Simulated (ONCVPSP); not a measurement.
thorium: variants of one ONCV potential

Base potential:

| Property | Result |
| --- | --- |
| Element | Th |
| Generator | ONCVPSP 4.0.1 |
| Type | optimised norm-conserving Vanderbilt (ONCV) |
| Functional | PBE |
| Relativity | fully relativistic |
| Frozen core | [Xe] 4f14 5d10 |
| Valence charge | 12 |
| Reference configuration | 6s2 6p6 6d2 7s1 7p1 |
| Partial waves | 6s+7s: rc 2.40 bohr, ncon 3, nbas 8, qcut 6.1 1/bohr, 2 projectors; 6p+7p: rc 2.55 bohr, ncon 4, nbas 8, qcut 5.7 1/bohr, 2 projectors; 6d: rc 4.00 bohr, ncon 5, nbas 9, qcut 3.6 1/bohr, 3 projectors, debl 0.7 Ha; f scattering state at 0.05 Ha: rc 2.40 bohr, ncon 4, nbas 9, qcut 4 1/bohr, local |
| Local potential | the f channel |
| Core correction | none |

Open shells are filled in proportion to 2j + 1.

In the f channel the program set the typed energies aside and used -0.171 Ha (j = l + 1/2; the other j can differ).

Cutoffs, loose and tight: the cutoffs (Ha) at which the residual kinetic energy of the hardest occupied pseudo-wave falls to 1 and 0.1 mHa per electron. They do not see the model core or the augmentation charge, which bear on the density cutoff. Test errors are all-electron minus pseudo excitation energies from the reference, over the configurations 6s2 6p6 6d2 7s2 7p0; 6s2 6p6 6d2 7s1 7p0; 6s2 6p6 6d2 7s0 7p0; 6s2 6p6 6d3 7s1 7p0. A dash means not determined; rows that change the core or the reference have their own tests. The largest error is taken over the tests solved by every variant that gives reliable tests at all: 6s2 6p6 6d2 7s1 7p0; 6s2 6p6 6d2 7s2 7p0; 6s2 6p6 6d3 7s1 7p0.

For the base: The cutoffs count occupied waves only; projector 1 of the f channel, the hardest unoccupied one, needs 63 Ha at the loose tolerance.

A true bound ghost makes a file unfit for plane-wave use even where its test errors are small: the radial tests pick states by their node count and pass the ghost by.

| change | outcome | cutoff, loose | cutoff, tight | bound ghosts | GHOST(+) flags above zero | largest test error (meV) |
| --- | --- | --- | --- | --- | --- | --- |
| base | generated, projector energies reset by the program | 11 Ha | 13 Ha | s, p3/2, p1/2 | s, d5/2 | -0.4 |
| scalar-relativistic | generated, projector energies reset by the program | 11 Ha | 13 Ha | s, p | s, d | -3.4 |
| p: rc 2.92 | generated, projector energies reset by the program | 11 Ha | 13 Ha | s, p3/2, p1/2 | s, d5/2 | -0.7 |
| s: qcut 8.7 | failed: ERROR pspot: first pseudo wave function has node, program will stop | – | – | – | – | – |
| reference 6s2 6p6 6d2 7s1.75 7p0.25 | generated, projector energies reset by the program | 11 Ha | 13 Ha | s, p3/2, p1/2 | s, d5/2, d3/2 | +0.5 over the solved tests; 1 of 4 tests not solved or not reliable |
| all radii scaled by about 1.28 (s 3.08, p 3.26, d 5.12, f 3.08 bohr) | generated, projector energies reset by the program | 9.2 Ha | 11 Ha | s, p3/2, d5/2, p1/2, d3/2 | none | +13 |

Problem. What comes out with this change to the base: p: qcut 8.3?

Solution. outcome: failed: oncvpsp_r: lschvkbb convergence ERROR, n= 2 l= 1. Cause: the bound-state solver with the separable projectors failed.

Cost: 7 timed runs behind this (2 unconverged or failed) lasted 0.29 to 11 s of wall time each (median 9.2 s), on one thread (processor not recorded).
